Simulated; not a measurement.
Values are calculated unless marked as measured or tabulated.
All-electron atom: Rb XXX in [He] 2s1 2p4 3p1 (not the ground configuration). Level of theory: Dirac Kohn-Sham, PBE, spin-unpolarised, spherical densities, finite nucleus; open shells fill j = l - 1/2 first; Fermi nuclear charge, rms radius 4.2036 fm (a radial shooting solver on a logarithmic mesh with Libxc functionals).

Normalised radial functions P(r) = r R(r) (large component), r in bohr:

| r | 2s1/2 |
|---|---|
| 0.003256 | 0.4693 |
| 0.004042 | 0.5603 |
| 0.005016 | 0.6638 |
| 0.006225 | 0.7787 |
| 0.007788 | 0.9068 |
| 0.009666 | 1.0330 |
| 0.012 | 1.1522 |
| 0.01489 | 1.2494 |
| 0.01848 | 1.3038 |
| 0.02312 | 1.2860 |
| 0.02869 | 1.1645 |
| 0.03561 | 0.9082 |
| 0.0442 | 0.4939 |
| 0.05529 | -0.1032 |
| 0.06862 | -0.8014 |
| 0.08517 | -1.5303 |
| 0.1057 | -2.1539 |
| 0.1312 | -2.5188 |
| 0.1641 | -2.5053 |
| 0.2037 | -2.1141 |
| 0.2528 | -1.4903 |
| 0.3138 | -0.8516 |
| 0.3894 | -0.3784 |
| 0.4872 | -0.1180 |
| 0.6046 | -0.0261 |
| 0.7504 | -0.0036 |
| 0.9314 | -0.0003 |
| 1.156 | 0.0000 |

2s1/2: eigenvalue -3629.5 eV, 1 radial node at r = 0.0534 bohr, <r> = 0.170 bohr, 90 % of the charge inside 0.261 bohr.

The calculation behind this took 0.07 s of wall time on one thread (processor not recorded).
